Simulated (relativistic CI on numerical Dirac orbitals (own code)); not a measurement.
Method of calculation: Dirac-Coulomb-Breit CI, orbitals from a KLI potential per configuration, model QED (radiative potential, 1s self-energy scaled to tabulated hydrogen-like ionisation energies up to Z = 110 and extrapolated), unscaled Slater integrals (own radial code, finite nucleus).

CI space (outside the closed core [Ne]): 3s2 3p6 3d10, 3s2 3p6 3d9 4s, 3s2 3p6 3d9 4p, 3s2 3p6 3d9 4d, 3s2 3p5 3d10 4s, 3s2 3p6 3d8 4s2, 3s2 3p6 3d9 4f, 3s2 3p6 3d8 4s 4p, 3s2 3p5 3d10 4p, 3s2 3p6 3d8 4s 4d, 3s2 3p6 3d9 5s, 3s2 3p6 3d8 4p2, 3s2 3p5 3d9 4s2, 3s2 3p5 3d10 4d, 3s2 3p6 3d9 5p, 3s2 3p6 3d8 4p 4d, 3s2 3p5 3d10 4f, 3s2 3p5 3d9 4s 4p, 3s2 3p6 3d9 5d, 3s2 3p6 3d9 5f, 3s 3p6 3d10 4s, 3s2 3p6 3d9 5g, 3s2 3p6 3d8 4d2, 3s2 3p5 3d9 4s 4d, 3s2 3p5 3d9 4p2, 3s2 3p4 3d10 4s2, 3s2 3p6 3d9 6s, 3s 3p6 3d9 4s2, 3s2 3p6 3d9 6p, 3s2 3p5 3d10 5s, 3s 3p6 3d10 4p, 3s2 3p5 3d9 4p 4d, 3s2 3p6 3d9 6d, 3s2 3p4 3d10 4s 4p, 3s2 3p5 3d10 5p, 3s 3p6 3d9 4s 4p. Levels of other configurations are missing.

At this charge energies of transitions that change n are usually good to better than 1 %, and those within a shell (Δn = 0) to a few per cent.

Outline of the computed level scheme of Lv LXXXIX. Lowest level of each configuration: 3s2 3p6 3d10 1S_0 at 0.00 eV; 3s2 3p6 3d9 4s 3D_3 at 4146.44 eV; 3s2 3p6 3d9 4p 3P°_2 at 4358.48 eV; 3s2 3p5 3d10 4s 3P°_2 at 5421.32 eV; 3s2 3p5 3d10 4p 3P_1 at 5632.27 eV; 3s2 3p6 3d9 4d 3P_1 at 5879.88 eV; 3s2 3p6 3d9 4f 3P°_0 at 6370.44 eV.

Some strong electric-dipole decays among the lowest 45 levels: 3s2 3p5 3d10 4s 1P°_1 → 3s2 3p6 3d10 1S_0 (3.2e+14 s⁻¹); 3s2 3p6 3d9 4p 3D°_1 → 3s2 3p6 3d10 1S_0 (1.1e+14 s⁻¹); 3s2 3p6 3d9 4p 1P°_1 → 3s2 3p6 3d10 1S_0 (6.3e+13 s⁻¹); 3s2 3p6 3d9 4d 3P_1 → 3s2 3p6 3d9 4p 3P°_2 (5.4e+13 s⁻¹); 3s2 3p6 3d9 4p 1P°_1 → 3s2 3p6 3d9 4s 1D_2 (4.8e+13 s⁻¹); 3s2 3p6 3d9 4d 3G_3 → 3s2 3p6 3d9 4p 3F°_2 (4.6e+13 s⁻¹); 3s2 3p6 3d9 4d 3G_4 → 3s2 3p6 3d9 4p 3F°_3 (4.6e+13 s⁻¹); 3s2 3p6 3d9 4p 3F°_3 → 3s2 3p6 3d9 4s 3D_2 (4.1e+13 s⁻¹).

LS names give the leading component of a level, which can be under half, so a name can repeat, a term be missing and a line seem to break the LS rules.

The run behind this took 4.3 s on one thread (processor not recorded).
